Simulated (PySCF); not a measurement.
## Telling isomers of C7H8NP apart by NMR

PySCF 2.14.0 with density-fitted response routines calculation with NMR shieldings at PBE0/pcSseg-1/GIAO and geometry from GFN2-xTB; in vacuum, rapidly exchanging positions averaged, one conformer, non-relativistic.

References, each an isolated molecule treated in the same way: TMS for 1H (σref 31.72), 13C (σref 186.93). Splittings of carbon signals by F and P are missing where no couplings were computed. Where no couplings were computed, multiplicities follow the n + 1 count of equivalent neighbours, and m marks all less simple cases (inequivalent or close neighbours, rings, F or P nearby). Shifts are as computed. Against solution values, carbons near 30 ppm lie about +3 ppm off and those near 130 ppm about +5 ppm. Of 1211 compounds with measured shifts, 218 miss one by over three times the rms of a fit or turn the order of signals round; such compounds aren't used in these exercises. OH and NH positions are gas-phase values without hydrogen bonding to other molecules.

(1) Tabulate the signals of `C#Cc1cn(CC)cp1`, `C#CCn1cpcc1C`, `N=P12C=CC(C=C1)C=C2`, `C#CP(C)n1cccc1` and their relative energies.

(2) What is the quickest way to tell C#CCn1cpcc1C from N=P12C=CC(C=C1)C=C2?

(3) What is the quickest way to tell C#Cc1cn(CC)cp1 from C#CP(C)n1cccc1?

(4) What is the quickest way to tell C#Cc1cn(CC)cp1 from C#CCn1cpcc1C?

Answers

(1) 
| SMILES | carbon types | δC | δH | E rel. (kcal/mol) |
| --- | --- | --- | --- | --- |
| C#Cc1cn(CC)cp1 | 2×C 3×CH 1×CH2 1×CH3 | 158.7, 140.0, 133.9, 89.7, 84.3, 50.7, 21.5 | 7.84 (m, 1H), 7.59 (m, 1H), 4.04 (q, 2H), 3.03 (s, 1H), 1.43 (t, 3H) | 0.0 |
| C#CCn1cpcc1C | 2×C 3×CH 1×CH2 1×CH3 | 160.0, 140.8, 135.3, 83.7, 81.6, 42.5, 17.3 | 7.85 (m, 1H), 7.08 (m, 1H), 4.76 (d, 2H), 2.67 (s, 3H), 1.86 (t, 1H) | 6.8 |
| N=P12C=CC(C=C1)C=C2 | 7×CH | 158.5, 147.8, 51.8 | 7.57 (m, 3H), 7.05 (m, 3H), 4.59 (m, 1H), -0.01 (br s, 1H) | 17.4 |
| C#CP(C)n1cccc1 | 1×C 5×CH 1×CH3 | 127.6, 117.6, 105.4, 88.9, 25.6 | 7.05 (m, 2H), 6.54 (m, 2H), 2.88 (m, 1H), 1.70 (m, 3H) | 4.8 |

Energies are electronic energies at PBE0/pcSseg-1 on these geometries, without zero-point or thermal terms, each for the one conformer computed, which needn't be the lowest.

(2) Count the carbon signals: 7 against 3. The first has a substituted aromatic carbon next to a ring nitrogen (C) at 140.8 ppm, the second an allylic sp3 CH at 51.8 ppm. Their most deshielded carbons lie at 160.0 and 158.5 ppm.

(3) Count the carbon signals: 7 against 5. The first has an sp3 CH2 bonded to N at 50.7 ppm, the second an aromatic CH at 117.6 ppm. Their most deshielded carbons lie at 158.7 and 127.6 ppm. In the proton spectra the most deshielded non-exchanging signals are 7.84 (m, 1H) and 7.05 (m, 2H).

(4) Both give the same number of carbon signals, with the same numbers of each carbon type, so the positions decide. The first has an sp3 CH2 bonded to N at 50.7 ppm, the second a propargylic sp3 CH2 bonded to N at 42.5 ppm. Their most deshielded carbons lie at 158.7 and 160.0 ppm.

Time and hardware: 4 timed runs behind this (PBE0/pcSseg-1 NMR shielding; inputs of 17 atoms) took 32 s to 1.7 min of wall time each, on one thread of Arm Neoverse V1 or Arm Neoverse V2 (where recorded). Some hosts were shared with other jobs.
